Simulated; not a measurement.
W III, 72 electrons, occupied as [Xe] 4f14 5d4.

Calculated with a radial shooting solver on a logarithmic mesh with Libxc functionals: Dirac Kohn-Sham, PBEsol, spin-unpolarised, spherical densities, finite nucleus; open shells fill j = l - 1/2 first; Fermi nuclear charge, rms radius 5.3658 fm.

Energy parts (eV):
| part | energy |
|---|---|
| total | -439674.29 |
| kinetic | 495082.15 |
| electron-nucleus | -1097057.78 |
| Hartree | 171005.41 |
| exchange-correlation | -8704.08 |

Orbitals (lengths in bohr, moments of r in powers of bohr; <r^-3> diverges for s and p1/2; r(max) is where P^2 peaks):
orbital	occ.	eigenvalue (eV)	<1/r>	<r^-3>	r(max)	<r^4>	small-component weight
1s1/2	2	-69361.81	87.01	-	0.01146	5.828e-07	7.78e-02
2s1/2	2	-11977.35	21.18	-	0.06590	0.00008719	1.76e-02
2p1/2	2	-11458.01	21.15	-	0.04897	0.00005248	1.77e-02
2p3/2	4	-10106.11	17.77	16320	0.05581	0.00007646	1.60e-02
3s1/2	2	-2770.015	7.772	-	0.1856	0.003223	5.80e-03
3p1/2	2	-2537.970	7.690	-	0.1737	0.002843	5.75e-03
3p3/2	4	-2245.684	6.815	3690	0.1878	0.003757	5.25e-03
3d3/2	4	-1853.591	6.710	638.2	0.1470	0.002551	5.14e-03
3d5/2	6	-1790.002	6.503	542.8	0.1509	0.002777	5.00e-03
4s1/2	2	-583.3771	3.268	-	0.4212	0.07585	1.91e-03
4p1/2	2	-487.0592	3.158	-	0.4208	0.08287	1.83e-03
4p3/2	4	-419.2293	2.853	856.7	0.4505	0.1097	1.63e-03
4d3/2	4	-260.7272	2.638	129.8	0.4471	0.1413	1.44e-03
4d5/2	6	-248.2271	2.565	108.1	0.4565	0.1544	1.39e-03
5s1/2	2	-94.4491	1.263	-	0.9638	2.436	4.26e-04
5p1/2	2	-65.9351	1.132	-	1.034	3.794	3.50e-04
5p3/2	4	-56.1134	1.024	121.5	1.119	5.347	2.98e-04
4f5/2	6	-49.9057	2.100	19.63	0.4259	0.4978	9.82e-04
4f7/2	8	-47.6674	2.069	18.69	0.4309	0.5370	9.60e-04
5d3/2	4	-20.1023	0.7011	8.902	1.455	29.03	1.42e-04
5d5/2	0	-19.2733	0.6778	7.194	1.500	32.86	1.33e-04

The highest occupied level is 5d3/2 at -20.102 eV. The electron density at the nucleus is 1.422e+06 e/bohr^3.

The run behind this took 0.24 s (wall time) on one thread (processor not recorded).
